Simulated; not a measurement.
Reactions of C₂H₇NSi, SMILES `C=C[SiH2]N`.

Isolated molecules relaxed with PBE0-D4/def2-TZVP; ΔE leaves out vibrations. CBS: MP2 limit from def2 TZ/QZ plus the TZ coupled-cluster correction, frozen cores. This one scheme is used for every species. Elements past krypton have def2 core potentials. For Ge, Te outer-core shells are correlated without core-valence functions, which leaves a few kJ/mol of doubt a bond. Scalar relativity is left out up to krypton. Each species was taken in one conformer, which may not be the lowest.

```tsv
reaction	HF/CBS(def2) (eV)
`C=C[SiH2]N` → `C=C` + `N[SiH]`	1.55
`C=C[SiH2]N` + `N[SiH](O)Cl` → `N[SiH2]O[SiH](N)Cl` + `C=C`	-1.44
`C=C[SiH2]N` + `[NH2][GeH2][NH2]` → `N[SiH2][NH][GeH2][NH2]` + `C=C`	-0.82
`C=C[SiH2]N` + `[SiH3]Cl` → `C=C[SiH2][SiH2]Cl` + NH₃	0.72
`C=C[SiH2]N` + `NCF` → `C=CNCF` + `N[SiH3]`	0.45
`C=C[SiH2]N` + `BO` → `BO[SiH2]N` + `C=C`	-1.25
`C=C[SiH2]N` + `B[TeH]` → `B[Te][SiH2]N` + `C=C`	-0.50
`C=C[SiH2]N` + `[SiH3][TeH]` → `C=C[Te][SiH3]` + `N[SiH3]`	0.50
`C=C[SiH2]N` + `C[SiH2]O` → `C[SiH2]O[SiH2]N` + `C=C`	-1.52
```

Q: Give the CCSD(T)/CBS values in the same order. (An estimate is asked.)

A: the program gave: 1.64, -1.29, -0.77, 0.48, 0.48, -1.06, -0.60, 0.38, -1.32 eV.

Largest T1 diagnostic: 0.015, for `B[TeH]`.

Wall times of runs on species here (4 to 14 atoms): PBE0-D4/def2-TZVP relaxation (21 runs), 2.4 s to 2.2 min each on 2 to 4 threads, plus one NVIDIA H100 GPU for 2 of the runs; PBE0-D4/def2-TZVP vibrational analysis (17 runs), 7.5 s to 5.3 min each on 2 to 4 threads. They ran on various AMD EPYC and Arm Neoverse processors (where recorded). Some hosts and some GPUs were shared, and the program was a development build.
